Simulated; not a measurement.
Task: Predict a relaxed structure of Gd(OMe)3 (C3H9GdO3), charge 0, octet, at r2SCAN-D4/def2-SVP.

Result: 
Cartesian coordinates in Å:
```
Gd -0.7615 0.0888 -0.8295
O 0.0954 1.9313 -0.6301
C 0.8131 3.0670 -0.2997
H 0.1517 3.9424 -0.1337
H 1.5313 3.3532 -1.0960
H 1.4029 2.9324 0.6301
O -1.7910 -0.4747 0.8411
C -2.2413 -0.8484 2.0949
H -3.3482 -0.9181 2.1297
H -1.9428 -0.1239 2.8805
H -1.8494 -1.8400 2.4031
O 0.5758 -1.3352 -1.4248
C 1.6087 -2.2385 -1.6014
H 2.4336 -1.8172 -2.2131
H 1.2674 -3.1616 -2.1146
H 2.0544 -2.5575 -0.6367
```
The metal has 3 neighbours: O 2.04 Å, O 2.04 Å, O 2.04 Å. This is one stationary point.

In the def2 sets Gd takes a core potential; there is no spin–orbit coupling.

Time and hardware: the r2SCAN-D4/def2-SVP relaxation behind this (16 atoms in its input) needed 2.4 min (wall time) on 4 threads of Arm Neoverse V2. The host was shared, so the time is rough. The program was a development build.
